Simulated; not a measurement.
A search over several starts for the lowest SCF solution of Me2Al(BH4) (C2H10AlB) at the given spin, in a small basis.

```yaml
crystal:
  periodic: [false, false, false]
  atoms:
    - {symbol: Al, position_ang: [-0.172266, 0.049075, 0.023669]}
    - {symbol: C, position_ang: [-0.511347, 1.958271, 0.200283]}
    - {symbol: C, position_ang: [-1.490264, -1.383179, 0.077410]}
    - {symbol: H, position_ang: [1.074032, -0.274308, -1.195124]}
    - {symbol: B, position_ang: [1.914607, -0.549843, -0.265635]}
    - {symbol: H, position_ang: [1.318483, -0.416681, 0.862763]}
    - {symbol: H, position_ang: [0.407078, 2.561265, 0.111068]}
    - {symbol: H, position_ang: [-1.219576, 2.316793, -0.567699]}
    - {symbol: H, position_ang: [-0.970104, 2.197354, 1.176297]}
    - {symbol: H, position_ang: [-2.235602, -1.275394, -0.730216]}
    - {symbol: H, position_ang: [-1.035035, -2.381470, -0.025578]}
    - {symbol: H, position_ang: [-2.059673, -1.374498, 1.023362]}
    - {symbol: H, position_ang: [2.198671, -1.718810, -0.380220]}
    - {symbol: H, position_ang: [2.780998, 0.291425, -0.310380]}
basis:
  gaussian: {orbitals: def2-SVP, initial_orbitals: start.molden}
hamiltonian: {xc: pbe0, dispersion: d4}
output: {orbitals: {seedname: orbitals}}
```

The file start.molden holds the orbitals of an earlier run on this structure, at another level or in another basis.

```sh
$ dft run in.yaml --threads 4 --pin off --events-out ev --progress --plain --max-ram 3916MiB
```

Output, abridged:

```
Functional definition: PBE0
1276 factors; their error is unknown
mean field evaluation 1: about -9499.6626 eV, gradient 3.4e0 eV
mean field evaluation 2: about -9499.6891 eV, gradient 2.1e-2 eV
mean field evaluation 4: about -9499.7833 eV, gradient 5.2e-5 eV
mean field evaluation 8: about -9499.6328 eV, gradient 4.3e0 eV
mean field evaluation 16: about -9499.7833 eV, gradient 6.9e-4 eV
mean field -9499.78330343 eV, -349.1105972167 hartree, gradient 5.8e-5 eV, S^2 0.000000; 1 other end points of the search recorded, 0 dependent functions left out
reference -9499.78333615 eV, -349.1105984191 hartree; 20, 20 occupied and 90, 90 virtual orbitals, 1276 factors
Total energy: -9499.97723067 eV, -349.1177239112 hartree
```

Hardware: 4 threads of Arm Neoverse V2 on a shared host. Wall time 1.2 s.
